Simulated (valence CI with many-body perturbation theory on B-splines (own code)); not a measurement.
**No87+: calculated level list**

Computed by configuration interaction combined with many-body perturbation theory (CI+MBPT): five valence electrons over a frozen Dirac-Fock core [Ne], a basis of 11 s, 11 p, 10 d, 8 f, 5 g, 2 h functions for each j, with the one-electron correlation potential Σ1 (screened to all orders), the two-electron term Σ2, the three-electron term Σ3, Breit, model QED; selected single and double excitations, second order for the rest, scaled by the run's own slope (own B-spline code, finite nucleus).

The last digits are not significant, and no measured levels were compared; by estimate large intervals hold to a few tenths of a per cent, small ones and those within an open d or f shell to about a per cent. Among the levels kept, up to 3500 cm⁻¹ of a level comes from second order outside the variational space, and about a tenth of that is noise between levels of different J, which matters for small intervals.

Levels 91 to 135 of 175, with energies above the lowest level, (3s^2 3p1/2^2 3p3/2) J=3/2. "Leading %" is the weight of the configuration and term that name the level; weights of strongly mixed levels are sums over their largest components and can fall short. In the jj column 3d3/2^4 stands for four electrons in 3d with j = 3/2. Lifetimes count E1, E2, E3, M1 and M2 decay at the calculated energies, and are blank where another channel may lead or the interval is too uncertain; long ones can be off by a factor of two.

| No. | Configuration | Term | J | E (× 10³ cm⁻¹) | Leading % | Leading jj | Lifetime |
| --- | --- | --- | --- | --- | --- | --- | --- |
| 91 | 3s 3p3 3d | 4D° | 5/2 | 33912 | 23 | 3s 3p1/2 3p3/2^2 3d3/2 (94 %) | 19.3 fs |
| 92 | 3s 3p3 3d | 4F° | 3/2 | 34038 | 36 | 3s 3p1/2 3p3/2^2 3d3/2 (92 %) | 14.9 fs |
| 93 | 3s 3p3 3d | 2G° | 7/2 | 34071 | 54 | 3s 3p1/2 3p3/2^2 3d3/2 (96 %) | 12.9 fs |
| 94 | 3s 3p3 3d | 2F° | 5/2 | 34085 | 28 | 3s 3p1/2 3p3/2^2 3d3/2 (99 %) | 14.9 fs |
| 95 | 3s 3p3 3d | 4P° | 3/2 | 34086 | 27 | 3s 3p1/2 3p3/2^2 3d3/2 (85 %) | 11.1 fs |
| 96 | 3s 3p3 3d | 2F° | 5/2 | 34114 | 33 | 3s 3p1/2 3p3/2^2 3d3/2 (92 %) | 13.7 fs |
| 97 | 3s2 3p2 3d | 2F | 7/2 | 34116 | 50 | 3s^2 3p3/2^2 3d5/2 (99 %) | 7.53 ps |
| 98 | 3s2 3p2 3d | 4F | 9/2 | 34129 | 65 | 3s^2 3p3/2^2 3d5/2 (99 %) | 8.37 ps |
| 99 | 3s2 3p2 3d | 2P | 1/2 | 34270 | 63 | 3s^2 3p3/2^2 3d5/2 (99 %) | 959 fs |
| 100 | 3s 3p3 3d | 2D° | 5/2 | 34295 | 12 | 3s 3p1/2 3p3/2^2 3d3/2 (66 %) | 12.1 fs |
| 101 | 3s 3p3 3d | 2P° | 3/2 | 34347 | 14 | 3s 3p1/2 3p3/2^2 3d3/2 (71 %) | 14.0 fs |
| 102 | 3s 3p3 3d | 4D° | 1/2 | 34394 | 52 | 3s 3p1/2 3p3/2^2 3d3/2 (90 %) | 10.9 fs |
| 103 | 3p5 | 2P° | 3/2 | 34409 | 18 | 3s 3p1/2 3p3/2^2 3d3/2 (40 %) | 8.29 fs |
| 104 | 3s 3p3 3d | 2P° | 1/2 | 34448 | 28 | 3s 3p1/2 3p3/2^2 3d3/2 (84 %) | 7.40 fs |
| 105 | 3s2 3p2 3d | 2D | 5/2 | 34498 | 73 | 3s^2 3p3/2^2 3d5/2 (99 %) | 8.78 ps |
| 106 | 3s2 3p2 3d | 2P | 3/2 | 34612 | 45 | 3s^2 3p3/2^2 3d5/2 (98 %) | 284 fs |
| 107 | 3s2 3p2 3d | 2D | 5/2 | 34669 | 51 | 3s^2 3p3/2^2 3d5/2 (98 %) | 236 fs |
| 108 | 3s2 3p 3d2 | 2G° | 7/2 | 34681 | 29 | 3s^2 3p3/2 3d3/2^2 (80 %) | 8.54 fs |
| 109 | 3s2 3p 3d2 | 4F° | 5/2 | 34835 | 16 | 3s^2 3p3/2 3d3/2^2 (52 %) | 6.12 fs |
| 110 | 3s2 3p 3d2 | 4D° | 1/2 | 34861 | 36 | 3s^2 3p3/2 3d3/2^2 (52 %) | 6.21 fs |
| 111 | 3s2 3p 3d2 | 4D° | 3/2 | 34920 | 12 | 3s^2 3p3/2 3d3/2^2 (55 %) | 6.49 fs |
| 112 | 3s2 3p 3d2 | 2P° | 3/2 | 35116 | 19 | 3s^2 3p3/2 3d3/2^2 (54 %) | 5.25 fs |
| 113 | 3s 3p2 3d2 | 6F | 3/2 | 36010 | 17 | 3s 3p1/2 3p3/2 3d3/2^2 (77 %) | 226 fs |
| 114 | 3s 3p2 3d2 | 6F | 1/2 | 36124 | 48 | 3s 3p1/2 3p3/2 3d3/2^2 (94 %) | 105 fs |
| 115 | 3s 3p3 3d | 6D° | 9/2 | 36146 | 46 | 3s 3p1/2 3p3/2^2 3d5/2 (96 %) | 93.7 fs |
| 116 | 3s 3p2 3d2 | 6G | 5/2 | 36164 | 23 | 3s 3p1/2 3p3/2 3d3/2^2 (90 %) | 129 fs |
| 117 | 3s 3p3 3d | 4D° | 7/2 | 36195 | 45 | 3s 3p1/2 3p3/2^2 3d5/2 (95 %) | 79.6 fs |
| 118 | 3s 3p2 3d2 | 4G | 7/2 | 36316 | 23 | 3s 3p1/2 3p3/2 3d3/2^2 (98 %) | 50.6 fs |
| 119 | 3p4 3d | 4D | 3/2 | 36422 | 14 | 3s 3p1/2 3p3/2 3d3/2^2 (53 %) | 31.1 fs |
| 120 | 3s 3p3 3d | 4G° | 11/2 | 36437 | 97 | 3s 3p1/2 3p3/2^2 3d5/2 (97 %) | 121 fs |
| 121 | 3s 3p3 3d | 4F° | 9/2 | 36457 | 60 | 3s 3p1/2 3p3/2^2 3d5/2 (96 %) | 97.6 fs |
| 122 | 3s 3p3 3d | 4D° | 1/2 | 36466 | 40 | 3s 3p1/2 3p3/2^2 3d5/2 (90 %) | 73.0 fs |
| 123 | 3s 3p2 3d2 | 2G | 9/2 | 36475 | 27 | 3s 3p1/2 3p3/2 3d3/2^2 (99 %) | 84.5 fs |
| 124 | 3p4 3d | 2F | 7/2 | 36475 | 22 | 3p1/2^2 3p3/2^2 3d3/2 (65 %) | 27.0 fs |
| 125 | 3p4 3d | 4P | 1/2 | 36502 | 34 | 3p1/2^2 3p3/2^2 3d3/2 (65 %) | 32.5 fs |
| 126 | 3p4 3d | 4D | 5/2 | 36564 | 22 | 3p1/2^2 3p3/2^2 3d3/2 (70 %) | 17.7 fs |
| 127 | 3s 3p3 3d | 4D° | 5/2 | 36620 | 35 | 3s 3p1/2 3p3/2^2 3d5/2 (92 %) | 70.9 fs |
| 128 | 3p4 3d | 2D | 3/2 | 36642 | 21 | 3s 3p1/2 3p3/2 3d3/2^2 (62 %) | 29.4 fs |
| 129 | 3s 3p3 3d | 4D° | 3/2 | 36701 | 35 | 3s 3p1/2 3p3/2^2 3d5/2 (96 %) | 54.0 fs |
| 130 | 3s 3p3 3d | 2S° | 1/2 | 36706 | 43 | 3s 3p1/2 3p3/2^2 3d5/2 (94 %) | 62.2 fs |
| 131 | 3s 3p3 3d | 2F° | 7/2 | 36712 | 47 | 3s 3p1/2 3p3/2^2 3d5/2 (81 %) | 65.4 fs |
| 132 | 3s 3p3 3d | 4D° | 5/2 | 36717 | 29 | 3s 3p1/2 3p3/2^2 3d5/2 (85 %) | 53.2 fs |
| 133 | 3s 3p2 3d2 | 4P | 3/2 | 36791 | 14 | 3s 3p1/2 3p3/2 3d3/2^2 (83 %) | 16.4 fs |
| 134 | 3s 3p3 3d | 2G° | 9/2 | 36795 | 41 | 3s 3p1/2 3p3/2^2 3d5/2 (59 %) | 44.4 fs |
| 135 | 3s 3p3 3d | 2P° | 3/2 | 36796 | 45 | 3s 3p1/2 3p3/2^2 3d5/2 (80 %) | 54.8 fs |

A run of the calculation behind this took 2.4 min of wall time on one thread of Arm Neoverse V1. The host was shared, so the time is rough.
